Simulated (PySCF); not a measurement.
## Polarisability and C₆ of Rn(2+) (radon, charge +2)

[Xe] 4f14 5d10 6s2 6p4, high-spin 3P determinant. All numbers are calculated (PySCF 2.14, scalar relativity through the core potential, in aug-cc-pV5Z-PP with ECP60MDF (8s8p6d4f3g2h, 139 functions)). Coupled (time-dependent) response in atomic units; α is the mean over directions.

```json
{"method": "BP86", "mean α (bohr³)": "15.46", "α xx, yy, zz": "15.07, 16.22, 15.07", "C₆ (like pair)": "131.0", "S(−4)": "36.95"}
```

S(−4) is the Cauchy moment in α(ω) = α(0) + S(−4) ω² + …

Spin-orbit coupling is absent.

α(iu) at BP86:

```
u (hartree)  α(iu) (bohr³)
          0          15.46
     0.0500          15.36
      0.100          15.10
      0.200          14.13
      0.300          12.80
      0.500          10.00
      0.750          7.244
       1.00          5.418
       1.50          3.400
       2.00          2.387
       3.00          1.405
       5.00         0.6665
```

For an ion, C₆ is the dispersion term alone; charge-induced terms of lower order in 1/R come first.

The components differ because the open shell of this determinant is not spherical; for a pure term their mean is the scalar polarisability.

Energies and moments cover only the electrons outside the core potential. Spin-orbit coupling is strong in this species (close to jj coupling), so the high-spin LS determinant is a model state, not a physical level.
